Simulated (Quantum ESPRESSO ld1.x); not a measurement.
Values are calculated unless marked as measured or tabulated.
All-electron atom: U2+ in [Xe] 4f14 5d10 5f4 6s1.5 6p6 6f0.5 (fractional occupations, a model configuration). Level of theory: Dirac Kohn-Sham, LDA (Slater exchange, Perdew-Wang correlation), spin-unpolarised, spherical densities, point nucleus; open shells fill j = l - 1/2 first (ld1.x of Quantum ESPRESSO 7.5).

Radial electron density D(r) = 4 pi r^2 rho(r):

r (bohr)  D(r) (e/bohr)
0.001768          46.90
0.002474          67.68
0.003435          92.12
0.004806          117.8
0.006726          137.2
0.009412          142.4
0.01317           133.0
0.01843           125.0
0.02579           141.5
0.03609           172.7
0.0505            170.7
0.07067           144.3
0.09889           162.8
0.1373            162.2
0.1921            109.5
0.2688            121.8
0.3761            96.42
0.5264            45.98
0.7365            36.21
1.031             20.40
1.442             10.91
2.018             5.288
2.824             1.248
3.92             0.1720
5.486           0.09740
7.677           0.07122
10.74           0.01527
15.03         0.0005631

D(r) has 5 maxima, at r = 0.00883, 0.0420, 0.118, 0.291, 5.71 bohr, and minima at 0.0181, 0.0741, 0.208, 5.15 bohr, inside which lie 2.08, 10.88, 30.11, 89.63 electrons.

Time and hardware: the run behind this took 0.9 s on one thread (processor not recorded).
